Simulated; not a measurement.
## Nudged elastic band run: Cl3Si

Input:

```yaml
crystal:
  periodic: [false, false, false]
  atoms:
    - { symbol: Cl, position_ang: [-1.535555, -0.597308, 1.035516] }
    - { symbol: Si, position_ang: [0.1185, 0.397501, 0.317068] }
    - { symbol: Cl, position_ang: [1.705466, -0.91156, 0.21887] }
    - { symbol: Cl, position_ang: [-0.288411, 1.111377, -1.571463] }
magnetization:
  spin_polarized: true
  initial_magnetization: 1
basis:
  gaussian: { orbitals: def2-SVP }
hamiltonian:
  xc: pbe0
  dispersion: d4
neb:
  order_check: false
  images: 9
  f_tol: 0.05
  max_iterations: 36
  initial_path: idpp
  final_atoms:
    - { symbol: Cl, position_ang: [-1.45660157, -0.33238982, 1.24692762] }
    - { symbol: Si, position_ang: [-0.11839627, -0.3973746, -0.31726449] }
    - { symbol: Cl, position_ang: [1.78443203, -0.6465991, 0.43031589] }
    - { symbol: Cl, position_ang: [-0.2094342, 1.37637351, -1.35998801] }
```

Launched with:

```bash
$ dft run input.yaml --threads 1 --pin off --max-ram 2048MiB --backend cpu --events-out ev --progress --plain --runs-dir out
```

Output, in part (warnings, iteration lines, the closing report on the highest movable image, with atoms numbered from 0):

```
NEB end point (image 0): max|allowed force component| = 9.941e-3 eV/Å (the criterion of neb.relax_end_points is 1.000e-2)
NEB end point (image 10): max|allowed force component| = 9.890e-3 eV/Å (the criterion of neb.relax_end_points is 1.000e-2)
NEB iter   1: max|band force component| = 7.898e-1 eV/Å  barrier→ = 1.4368 eV  barrier← = 1.4368 eV  Δτ_max = 0.0336 Å  (444 SCF iters)
NEB iter   2: max|band force component| = 6.770e-2 eV/Å  barrier→ = 1.4243 eV  barrier← = 1.4243 eV  CI = image 5  Δτ_max = 0.0032 Å  (278 SCF iters)
NEB iter   3: max|band force component| = 2.962e-3 eV/Å  barrier→ = 1.4240 eV  barrier← = 1.4240 eV  CI = image 5  Δτ_max = 0.0000 Å  (515 SCF iters)
Total energy: -45417.18833602 eV, -1669.0508864728 hartree
Atom 0 at    -1.570688    -0.487997     1.198000 Å, force     0.002481     0.000778    -0.001897 eV/Å
Atom 1 at    -0.000001     0.000003    -0.000003 Å, force     0.000030     0.000023    -0.000054 eV/Å
Atom 2 at     1.831859    -0.817735     0.340584 Å, force    -0.002961     0.001344    -0.000573 eV/Å
Atom 3 at    -0.261170     1.305739    -1.538591 Å, force     0.000451    -0.002145     0.002524 eV/Å
Dipole moment:     0.000000     0.000000     0.000000 e Å
```

It converged. A vibrational analysis at the climbing image gives one clearly imaginary mode, 820i cm⁻¹: a first-order saddle point.

Final band (atoms are numbered from 1 in the order of the input):

```
image  path coordinate (Å)  energy (kJ/mol)  height of Si2 over the plane of its neighbours (Å)
    0                 0.00              0.0                                                0.70
    1                 0.13              5.5                                                0.58
    2                 0.26             22.2                                                0.44
    3                 0.39             51.4                                                0.30
    4                 0.52             95.0                                                0.15
    5                 0.65            137.4                                                0.00
    6                 0.78             95.0                                               -0.15
    7                 0.91             51.4                                               -0.30
    8                 1.04             22.2                                               -0.44
    9                 1.17              5.5                                               -0.58
   10                 1.30              0.0                                               -0.70
```

Run time: 2.3 min on 1 thread of Arm Neoverse V2, on a shared host, peak memory 0.3 GiB.
